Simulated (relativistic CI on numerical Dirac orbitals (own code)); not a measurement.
Hyperfine structure of Ac XLIX, mass number 227

Method of calculation: Dirac-Coulomb-Breit CI, KLI orbitals optimised for each configuration, QED by a radiative potential, unscaled Slater integrals (own radial code, finite nucleus).

CI space (outside the closed core [Ar] 3d10): 4s²4p⁶4d⁵, 4s²4p⁶4d⁴4f, 4s²4p⁵4d⁶, 4s4p⁶4d⁵4f, 4p⁶4d⁷, 4p⁵4d⁸, 4s²4p⁶4d³5s², 4s²4p⁶4d²4f5s², 4s4p⁶4d³4f5s². Double excitations out of closed p, d and f shells are left out; levels of such configurations are missing from the list, as are those of other unlisted configurations, and high levels can miss mixing partners.

Nuclear spin I = 3/2, μ = 1.1 μN, Q = 1.74 b (tables of Stone and Pyykkö). The electronic factors are computed for point nuclear moments, without core polarisation or the Bohr-Weisskopf and QED corrections.

```tsv
Level	E (cm⁻¹)	A (MHz)	B (MHz)
4s²4p⁶4d⁵ ²D3/2	521200	40300	-87200
4s²4p⁶4d⁵ ⁴D7/2	742375	15220	-2780
4s²4p⁶4d⁵ ⁴G11/2	747136	22590	1100
4s²4p⁶4d⁵ ⁴G9/2	754882	19470	-6960
```

Levels with J = 0, under 50 % of one LS term, or S terms without an open s electron are left out. Small factors come from cancelling terms and can be off by tens of per cent or more.

At this charge energies of transitions that change n are usually good to better than 1 %, and those within a shell (Δn = 0) to a few per cent.

Give the hyperfine levels of 4s²4p⁶4d⁵ ²D3/2 relative to its centre of gravity.

With K = F(F + 1) − I(I + 1) − J(J + 1), E = AK/2 + B[¾K(K + 1) − I(I + 1)J(J + 1)]/[2I(2I − 1)J(2J − 1)]: F = 0: -260100, F = 1: -132600, F = 2: 35190, F = 3: 68860 MHz.

LS names give the leading component of a level, which can be under half, so a name can repeat, a term be missing and a line seem to break the LS rules.

Cost: the run behind this needed 1.2 s (wall time) on one thread of Arm Neoverse V1. The host was shared, so the time is rough.
